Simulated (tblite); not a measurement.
Parent: `[CH2:1]=[CH:2][S:3][SiH2:4][S:5][CH3:6]` with C1–C2–S3–Si4 -173°, C2–S3–Si4–S5 178°, S3–Si4–S5–C6 -179°, C3H8S2Si.

Computed geometry: GFN2-xTB, gas phase. One conformer each, not checked by frequencies here.

```json
{"coordinate of the parent": "C1=C2", "value": "1.321 Å"}
{"coordinate of the parent": "C2–S3", "value": "1.762 Å"}
{"coordinate of the parent": "S3–Si4", "value": "2.135 Å"}
{"coordinate of the parent": "Si4–S5", "value": "2.125 Å"}
{"coordinate of the parent": "S5–C6", "value": "1.818 Å"}
{"coordinate of the parent": "C1–C2–S3", "value": "122.5°"}
{"coordinate of the parent": "C2–S3–Si4", "value": "99.0°"}
{"coordinate of the parent": "S3–Si4–S5", "value": "107.1°"}
{"coordinate of the parent": "Si4–S5–C6", "value": "98.1°"}
```

Question: How does the shared frame change in `[CH2:1]=[CH:2][S:3][SiH2:4][S:5][CH2:6][C:7]([F:8])([F:9])[F:10]` with C1–C2–S3–Si4 -175°, C2–S3–Si4–S5 -56°, S3–Si4–S5–C6 -44°, Si4–S5–C6–C7 -83°, C4H7F3S2Si? Atoms pair as C1 = C1, C2 = C2, S3 = S3, Si4 = Si4, S5 = S5, C6 = C6 (parent first).

Answer: 
```tsv
parent	relative	value in the relative	change
C1=C2	C1=C2	1.320 Å	-0.001
C2–S3	C2–S3	1.773 Å	+0.011
S3–Si4	S3–Si4	2.152 Å	+0.017
Si4–S5	Si4–S5	2.167 Å	+0.042
S5–C6	S5–C6	1.820 Å	+0.002
C1–C2–S3	C1–C2–S3	122.4°	-0.1
C2–S3–Si4	C2–S3–Si4	100.9°	+1.9
S3–Si4–S5	S3–Si4–S5	108.3°	+1.2
Si4–S5–C6	Si4–S5–C6	102.0°	+3.9
```

Of the parent's bonds, Si4–S5 changes most (+0.042 Å). Bonds of the relative outside the shared frame: C6–C7 1.514, C7–F8 1.335, C7–F9 1.343, C7–F10 1.344 Å.

Of two timed runs behind this (GFN2-xTB geometry optimisation; inputs of 14 to 17 atoms), the shorter took 0.89 s of wall time and the longer 4.4 s, on one thread of Arm Neoverse V1 or Intel Xeon at 2.5 GHz. The hosts were shared, so the times are rough.
